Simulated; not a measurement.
The lanthanum ion La+, configuration [Xe] 5d2.

All-electron calculation, Dirac Kohn-Sham, PBE, spin-unpolarised, spherical densities, point nucleus; open shells are shared between the two j in proportion to 2j + 1; speed of light set to 205.554 atomic units (1.5 times the physical value, a model run). Program: a radial shooting solver on a logarithmic mesh with Libxc functionals.

Energy parts (eV):
| part | energy |
|---|---|
| total | -226917.37 |
| kinetic | 233393.00 |
| electron-nucleus | -543002.41 |
| Hartree | 88122.81 |
| exchange-correlation | -5430.77 |

Orbitals (lengths in bohr, moments of r in powers of bohr; r(max) is where P^2 peaks):
orbital  occ.  eigenvalue (eV)      <r^4>   r(max)      <r^2>
1s1/2       2        -37684.95  2.116e-06  0.01697  0.0009073
2s1/2       2        -5904.790  0.0003606  0.09455    0.01454
2p1/2       2        -5574.566  0.0002305  0.07310    0.01079
2p3/2       4        -5402.084  0.0002523  0.07533    0.01135
3s1/2       2        -1265.410    0.01457   0.2684    0.09822
3p1/2       2        -1124.605    0.01366   0.2551    0.09296
3p3/2       4        -1091.149    0.01463   0.2600    0.09630
3d3/2       4        -835.6906    0.01131   0.2098    0.07925
3d5/2       6        -828.0401    0.01156   0.2112    0.08021
4s1/2       2        -257.6110     0.3744   0.6243     0.5077
4p1/2       2        -205.6524     0.4427   0.6353     0.5444
4p3/2       4        -198.5396     0.4729   0.6456     0.5627
4d3/2       4        -110.1706     0.7389   0.6689     0.6742
4d5/2       6        -108.8449     0.7553   0.6724     0.6816
5s1/2       2         -40.6783      12.27    1.447      2.887
5p1/2       2         -26.7258      20.87    1.586      3.688
5p3/2       4         -25.7013      22.56    1.615      3.833
5d3/2     0.8          -7.3702      166.5    2.194      9.508
5d5/2     1.2          -7.2818      172.0    2.210      9.664

The highest occupied level is 5d5/2 at -7.282 eV. The density falls to 0.001 e/bohr^3 at r = 4.39 bohr.

Cost: the run behind this took 0.16 s on one thread (processor not recorded).
